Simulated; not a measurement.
Problem. Charge is removed step by step from the 6p (averaged over the sub-levels emptied) level of No, starting from [Rn] 5f14 7s2. Method: Dirac Kohn-Sham, PBEsol, spin-unpolarised, spherical densities, point nucleus; computed with a radial shooting solver on a logarithmic mesh with Libxc functionals. At the starting occupation the eigenvalue is -27.681 eV. Estimate the energy to remove one whole electron from this level, the eigenvalue at the end, and how far E(n) bends from a straight line.

Solution. Delta-SCF 33.009 eV; final eigenvalue -38.600 eV; the deviation from the straight line is -1.367 eV at 0.5 electron removed, the largest on the grid computed. Slater's transition state (half an electron removed) gives 32.944 eV. Integrating minus the eigenvalue over the occupation (Janak's theorem) gives 33.009 eV. The mean slope of the eigenvalue, de/dn, is 10.9 eV per electron.

Timing: 9 timed runs behind this took 0.19 to 0.2 s of wall time each (median 0.19 s), on one thread (processor not recorded).
